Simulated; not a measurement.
Two members of one family (Same ligands, another metal), computed with an electronic-structure code in the gas phase; def2 core potentials for Y, no spin–orbit coupling. HOMO and LUMO are taken over both spins. The spins of the ions were chosen, not always searched. A dash marks a value that wasn't run or was left out as unsound. The structures are stationary points that may keep the symmetry of their start. Remarks come from the PBE and PBE0 runs and from stability tests at other levels; not every state was tested. A HOMO above zero means that the electron is unbound at that level and held by the basis, or that self-interaction error raises the level; the energy of removing that electron tells which.

First: TiMe3 (doublet, charge 0, PBE-D4/def2-SVP geometry; reduced ion triplet).

```xyz
13

Ti   -0.317    0.101   -0.297
C     0.259   -1.805   -0.880
H     0.046   -2.568   -0.101
H     1.332   -1.856   -1.163
H    -0.354   -2.045   -1.784
C     1.087    1.593   -0.619
H     1.252    2.222    0.283
H     0.665    2.240   -1.426
H     2.061    1.187   -0.967
C    -1.342    0.211    1.502
H    -0.946    1.010    2.165
H    -1.344   -0.755    2.051
H    -2.398    0.466    1.237
```

```
              level  HOMO (eV)  LUMO (eV)  gap (eV)  vertical EA (eV)
    PBE-D4/def2-SVP      -3.78      -2.54      1.25                 –
  PBE-D4/def2-TZVPD      -3.95      -2.73      1.22              0.05
r2SCAN-D4/def2-TZVP      -4.31      -2.33      1.98                 –
  PBE0-D4/def2-TZVP      -5.56      -1.18      4.38                 –
 PBE0-D4/def2-TZVPD      -5.57      -1.20      4.37              0.06
```

Metal–donor distances: 3 × C 2.07 Å. Remarks: HOMO above zero (-1 triplet).

Second: YMe3 (singlet, charge 0, PBE-D4/def2-SVP geometry).

```csv
atom,x (Å),y (Å),z (Å)
Y1,0.241,0.003,0.937
C2,1.411,1.591,-0.311
H3,0.837,2.537,-0.447
H4,1.602,1.184,-1.332
H5,2.408,1.872,0.104
C6,0.654,-2.049,-0.095
H7,-0.125,-2.228,-0.873
H8,0.623,-2.933,0.586
H9,1.638,-2.074,-0.617
C10,-2.021,0.459,0.579
H11,-2.623,-0.469,0.451
H12,-2.132,1.047,-0.363
H13,-2.512,1.059,1.382
```

Q: Estimate the same table for the second.

A: 
```tsv
level	HOMO (eV)	LUMO (eV)	gap (eV)	vertical EA (eV)
PBE-D4/def2-SVP	-4.97	-2.24	2.73	–
PBE-D4/def2-TZVPD	-5.17	-2.40	2.77	0.69
r2SCAN-D4/def2-TZVP	-5.34	-1.98	3.36	–
PBE0-D4/def2-TZVP	-6.34	-1.75	4.59	–
PBE0-D4/def2-TZVPD	-6.35	-1.76	4.59	0.72
```

Metal–donor distances: 3 × C 2.33 Å. Remarks: HOMO above zero (-1 doublet).

Wall-clock times with 13 atoms in the input: PBE-D4/def2-SVP single point (2 runs), 1.1 to 2.3 s each; PBE-D4/def2-TZVPD single point (4 runs), 2.7 to 14 s each; PBE0-D4/def2-TZVP single point (5 runs), 2.6 to 9 s each; r2SCAN-D4/def2-TZVP single point (3 runs), 4.3 to 9.5 s each; PBE0-D4/def2-TZVPD single point (4 runs), 4.3 to 27 s each; PBE-D4/def2-SVP relaxation (2 runs), 13 to 27 s each. They ran on 4 threads of Arm Neoverse V1. Launch command of the longest: `dft run in.yaml --threads 4 --pin off --events-out ev --progress --plain --max-ram 4787MiB`. This isn't a like-for-like benchmark. The hosts were shared, so the times are rough. The program was a development build.
